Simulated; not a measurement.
`CB(C)[SiH3]` → B• + 2 C• + 9 H• + Si•  (atomization)

Computed with an electronic-structure code on PBE0-D4/def2-TZVP structures; ΔE is electronic, products minus reactants. CCSD(T)/CBS is the MP2 limit (def2-TZVPP, def2-QZVPP) plus CCSD(T) − MP2 in def2-TZVPP, frozen cores. This one scheme is used for every species, atoms too. DFT in def2-TZVPP. Open shells (•) are unrestricted, without spin–orbit coupling. Spin–orbit coupling would lower the free atoms: a little for B, C, Si.

```
        level  ΔE (kJ/mol)  difference from CCSD(T)/CBS
       PBE-D4       4648.4                         44.3
      PBE0-D4       4623.2                         19.1
   r2SCAN0-D4       4605.3                          1.2
      ωB97X-V       4630.3                         26.2
          PBE       4625.7                         21.6
       r2SCAN       4627.8                         23.7
      r2SCANh       4615.5                         11.4
 MP2/def2-SVP       4406.9                       -197.2
HF/def2-TZVPP       3585.8                      -1018.3
 HF/CBS(def2)       3590.3                      -1013.8
  CCSD(T)/CBS       4604.1                            0
```

Question: What do rigid-rotor, harmonic-oscillator terms from PBE0-D4/def2-TZVP frequencies (298.15 K, 1 bar) make of the CCSD(T)/CBS value? (An estimate is asked.)

Answer: The calculation gave: ΔZPE = -263.9 kJ/mol, ΔH = +4397.7 kJ/mol, ΔS = 1314 J/(mol·K), ΔG = +4005.9 kJ/mol. Open shells count their whole term as degenerate. Modes under 50 cm⁻¹ make the entropy rough.

Largest T1 diagnostic among the species: 0.014.

From PBE to PBE0 (25 % exact exchange), in def2-TZVPP and without D4, ΔE moves by −21.8 kJ/mol: exact exchange takes away binding that semilocal exchange gives to molecules. In def2-TZVPP, CCSD(T) changes the Hartree–Fock value by +925.9 kJ/mol (the triples alone add +41.2 kJ/mol) and MP2 changes it by +932.0 kJ/mol; breaking electron pairs costs correlation energy, which Hartree–Fock lacks. At CCSD(T), def2-SVP lies −192.9 kJ/mol from the extrapolated value and def2-TZVPP −92.4 kJ/mol: correlation converges slowly with the basis, and small sets miss more of it in the bonded molecule than in its fragments.

For atomizations the MP2-based limit and the directly extrapolated one differ by several kJ/mol either way, and by 10 to 25 for some Ge, Se and Sn compounds, so smaller differences from it don't rank the levels.

Wall-clock times of runs on species here (13 atoms): PBE-D4/def2-TZVPP single point, 1.9 s; CCSD(T)/def2-SVP single point, 2.7 s; r2SCAN0-D4/def2-TZVPP single point, 3.6 s; MP2/def2-QZVPP single point, 18 s; PBE0-D4/def2-TZVP relaxation, 44 s; PBE0-D4/def2-TZVP vibrational analysis, 1.8 min. They ran on 4 threads of Arm Neoverse V2. The hosts were shared, so the times are rough. The program was a development build.
